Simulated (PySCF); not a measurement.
Species: Ag(en)Cl2, C2H8AgCl2N2 (doublet state).
Structure used (PBE0-D3(BJ)/def2-SVP), in Å, numbered top down from 1:
```
atom  x, y, z in Å
Ag1   -1.2354   -1.3283    0.2032
N2     1.0242   -0.9916    0.0114
C3     1.2828    0.3664   -0.4518
C4     0.3100    1.3418    0.2022
N5    -1.0615    0.9320   -0.0664
H6     1.4228   -1.1789    0.9305
H7     1.3689   -1.7177   -0.6137
H8     2.3198    0.6962   -0.2635
H9     1.1353    0.3858   -1.5437
H10    0.4598    1.3297    1.2940
H11    0.5303    2.3687   -0.1397
H12   -1.3674    1.1677   -1.0095
H13   -1.7537    1.3135    0.5766
Cl14  -3.5535   -1.0271    0.5468
Cl15  -0.8824   -3.6585    0.3235
```

Computed with PBE0-D3(BJ)/def2-SVP geometry optimisation, gas phase, def2 core potentials past Kr (PySCF).

Task: Which atoms are bound to Ag1, and at what distances?

Result: 4 atoms: N5 2.283 Å, N2 2.293 Å, Cl15 2.360 Å, Cl14 2.363 Å. The nearest atom not counted as bound is H13, at 2.72 Å.

Task: List the angles at Ag1.

Result: 
| angle | degrees | distance of the outer atoms (Å) |
| --- | --- | --- |
| N5–Ag1–Cl15 | 166.5 | 4.61 |
| N2–Ag1–Cl14 | 163.8 | 4.61 |
| Cl14–Ag1–Cl15 | 105.4 | 3.76 |
| N2–Ag1–Cl15 | 90.1 | 3.29 |
| N5–Ag1–Cl14 | 88.0 | 3.23 |
| N2–Ag1–N5 | 76.7 | 2.84 |

Task: Describe the arrangement about Ag1 in numbers.

Result: Angles from 76.7° to 166.5°; τ4 = (360° − α − β)/141° = 0.21 with α and β the two widest (0 for a square, 1 for a tetrahedron).

Task: What are the other bond lengths?

Result: N2–C3, C4–N5 1.457 Å; N2–H6 and 3 like bonds 1.019 Å; C3–C4 1.525 Å; C3–H8 and 3 like bonds 1.103 Å.

Task: Give some angles away from the centre.

Result: Ag1–N2–C3 109.8°, N2–C3–C4 110.3°.

Task: What are the rotational constants (commonest isotopes, rigid rotor)?

Result: A = 1470, B = 987.9, C = 603.9 MHz: an asymmetric top.

Point group: near C2, missed by 0.13 Å at most; the miss may be what the optimiser left on a soft mode. Charge 0, doublet. ⟨S²⟩ = 0.754 (exact for a doublet: 0.75). No PBE0-D3(BJ)/def2-SVP frequencies stand behind this structure, so it isn't proved a minimum.

On x86-64 server, one thread, on a shared host, this took 5.7 min wall. That covers the optimisation of the geometry.

Neither the SCF state along the optimisation nor the shape of the open-shell metal species was proved the lowest: other solutions of the same spin, or a structure of lower symmetry, can lie below.
